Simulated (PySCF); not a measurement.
**C₆ coefficients of unlike pairs at UHF**

Calculated with PySCF 2.14 from the dipole response of each species, C₆(A,B) = (3/π) ∫ α_A(iu) α_B(iu) du, in atomic units, from isotropic polarisabilities. For ions this is the dispersion term alone; charge-induced terms of lower order in 1/R come first.

| species | configuration | basis | relativity | α (bohr³) | C₆ (like pair) |
| --- | --- | --- | --- | --- | --- |
| Ne³⁺ | [He] 2s2 2p3 (4S) | aug-cc-pV5Z (7s6p5d4f3g2h) | none | 0.7146 | 0.6117 |
| Rn | [Rn] (1S) | aug-cc-pwCVDZ-PP with ECP60MDF (6s5p4d1f) | core potential | 31.21 | 382.4 |
| Mo²⁺ | [Kr] 4d4 (5D) | aug-cc-pVTZ-PP with ECP28MDF (6s6p5d3f2g) | core potential | 9.220 | 48.66 |

Q: Estimate C₆ for Rn with Ne³⁺.

A: The integral gives 13.30. The combination rule 2 C_A C_B / (C_A α_B/α_A + C_B α_A/α_B) gives 13.19 and the geometric mean 15.29.

No spin-orbit coupling is included.

The other pairs:

```tsv
pair	C₆
Mo²⁺, Ne³⁺	5.147
Mo²⁺, Rn	133.5
```

Time and hardware: 3 timed runs behind this took 0.64 to 24 s of wall time each, on one thread of Arm Neoverse V1. The hosts were shared with other jobs, which can slow a run. Work shared with other runs, such as the integrals, isn't counted.
